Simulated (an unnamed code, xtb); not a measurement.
CH2CuIMg: which of two structures lies lower

We compare X, a singlet given by its coordinates, with Y, a singlet given by its coordinates. Both are isolated molecules in the gas phase, relaxed with r2SCAN-D4/def2-SVP.

X (Å):

```xyz
6

C    -0.4026    1.2699    0.6027
Cu   -1.7211    2.1317    1.5960
I    -3.1036   -2.4712    0.0985
Mg   -1.6036   -0.3898    0.3803
H     0.4761    1.2442    1.2754
H    -0.2140    1.9482   -0.2515
```

Close contacts (Å): C1–Cu2 1.86, C1–Mg4 2.06, Cu2–Mg4 2.80, I3–Mg4 2.58, C1–H5 1.11, C1–H6 1.11.

Y (Å):

```xyz
6

C     1.2687    0.3594   -0.8512
Cu    0.9736    0.7257    0.9980
I    -1.5010    0.6104    2.0308
Mg   -0.8241    0.1205   -0.6194
H     1.7951   -0.5626   -1.1585
H     1.5544    1.1746   -1.5409
```

Close contacts (Å): C1–Cu2 1.91, C1–Mg4 2.12, Cu2–I3 2.68, Cu2–Mg4 2.49, I3–Mg4 2.78, C1–H5 1.11, C1–H6 1.11.

Q: Estimate which is lower in electronic energy at CCSD(T)/def2-SVP + ΔMP2/def2-TZVPP, and by roughly how much.

A: The CCSD(T)/def2-SVP + ΔMP2/def2-TZVPP calculation puts structure X lower, by 7.7 kcal/mol.

How the difference moves with the method:

```csv
level,geometry,E(Y) − E(X) (kcal/mol),departure from the last row (kcal/mol),"job, with rough time for the two"
r2SCAN-D4/def2-SVP,r2SCAN-D4/def2-SVP,+7.9,+0.2,"optimisation, 2.5 min"
HF/def2-SVP,r2SCAN-D4/def2-SVP,+13.5,+5.8,part of the CCSD(T) run
MP2/def2-SVP,r2SCAN-D4/def2-SVP,+9.0,+1.3,part of the CCSD(T) run
CCSD(T)/def2-SVP,r2SCAN-D4/def2-SVP,+8.3,+0.6,single point
CCSD(T)/def2-SVP + ΔMP2/def2-TZVPP,r2SCAN-D4/def2-SVP,+7.7,,"single point, 3.8 min"
```

The levels shown agree on the order. The largest departure from CCSD(T)/def2-SVP + ΔMP2/def2-TZVPP is that of HF/def2-SVP, 5.8 kcal/mol. Levels run at GFN2-xTB geometries aren't shown. The last row adds to CCSD(T) the change of the MP2 difference between the two basis sets, here −0.6 kcal/mol.

With harmonic frequencies from r2SCAN-D4/def2-SVP (ideal gas, rigid rotor, one conformer each, 298.15 K, 1 atm): on the last row, ΔE + ΔZPE = +7.7 kcal/mol. A mode under 50 cm⁻¹ makes harmonic enthalpies and free energies unreliable, so none is given.

The T1 diagnostic of structures X and Y is large, so the coupled-cluster value is less sure. The correlated steps freeze 11 core orbitals; the filled d shell of I is correlated; the last core shell of Cu and Mg is correlated, in a basis made for valence electrons. Atoms past krypton carry core potentials in the def2 sets and no spin–orbit term is included. Run with the unnamed code; the last row on 1 thread of Intel(R) Xeon(R) Processor @ 2.50GHz (Skylake/Cascade Lake) on a shared host.

Timing: 14 timed runs behind this (inputs of 6 atoms), on one thread of Intel Xeon at 2.5 GHz (Skylake/Cascade Lake). The machines were shared with other jobs. The unnamed code was a development build.
